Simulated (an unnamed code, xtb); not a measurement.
# CH7BGe: which of two structures lies lower

Structure I is `C[BH][GeH3]`, a singlet and structure II is a singlet given by its coordinates. Both are isolated molecules in the gas phase, relaxed with r2SCAN-D4/def2-SVP.

I (Å):

```xyz
10

C    -0.1234    0.7866    1.2732
B     0.2430   -0.5197    0.5171
Ge   -1.0271   -1.4669   -0.8053
H    -0.5037    0.3957    2.2445
H    -0.9391    1.3905    0.8490
H     0.7348    1.4243    1.5383
H     1.3089   -1.0534    0.7407
H    -0.4508   -1.3464   -2.2323
H    -2.4490   -0.8738   -0.8480
H    -1.1576   -2.9767   -0.5279
```

II (Å):

```yaml
atoms:
  - { symbol: C, position_ang: [-1.9399, -1.0055, -0.1212] }
  - { symbol: B, position_ang: [1.3227, 0.0985, 0.1967] }
  - { symbol: Ge, position_ang: [-0.5965, 0.2279, 0.5801] }
  - { symbol: H, position_ang: [0.8292, -0.8093, 1.0613] }
  - { symbol: H, position_ang: [2.0669, 0.8211, 0.8106] }
  - { symbol: H, position_ang: [1.6366, -0.4798, -0.8146] }
  - { symbol: H, position_ang: [-1.1091, 0.7269, 1.9551] }
  - { symbol: H, position_ang: [-2.2686, -1.7175, 0.6508] }
  - { symbol: H, position_ang: [-2.8218, -0.4261, -0.4388] }
  - { symbol: H, position_ang: [-1.5486, -1.5531, -0.9900] }
```

Close contacts (Å): C1–Ge3 1.95, B2–Ge3 1.96, C1–H8 1.10, C1–H9 1.10, C1–H10 1.10, B2–H4 1.35, B2–H5 1.21, B2–H6 1.21, Ge3–H4 1.83, Ge3–H7 1.55.

Energies in hartree; the thermal terms are from r2SCAN-D4/def2-SVP harmonic frequencies (ideal gas, rigid rotor, one conformer each, 298.15 K, 1 atm) and include the zero-point energy:

```
                                I            II
E, CCSD(T)/def2-TZVP  −2142.581184  −2142.573295
   zero-point energy      0.070662      0.072340
        H(298 K) − E      0.077881      0.079086
        G(298 K) − E      0.040711      0.043647
```

Question: Work out ΔE, ΔE₀, ΔH and ΔG for I → II in kcal/mol (1 Eh = 627.51 kcal/mol) and the equilibrium ratio [II]/[I].

Answer: 1. ΔE = −2142.573295 − (−2142.581184) = +0.007889 Eh = +4.95 kcal/mol.
2. ΔE₀ = ΔE + ΔZPE = +0.007889 + (+0.001678) Eh = +6.00 kcal/mol.
3. ΔH = ΔE + (+0.001205) Eh = +5.71 kcal/mol.
4. ΔG = ΔE + (+0.002936) Eh = +6.79 kcal/mol, so ΔS = (ΔH − ΔG)/T = −15.2 J/(mol K).
5. kT = 0.9442 mEh, so K = [II]/[I] = exp(−ΔG/kT) = exp(−11.46) ≈ 1.0 × 10^−5.

Structure I is favoured at this temperature. An error of 1 kcal/mol in ΔG would change K by a factor of 5.4. Mirror images and further conformers aren't counted.

Other levels gave ΔE = +5.9 (r2SCAN-D4/def2-SVP); +16.1 (HF/def2-TZVP); +3.7 (MP2/def2-TZVP) kcal/mol. The correlated steps freeze 11 core orbitals; the filled d shell of Ge is correlated, in a basis made for valence electrons. Programs: unnamed code.

The unnamed code was a development build.
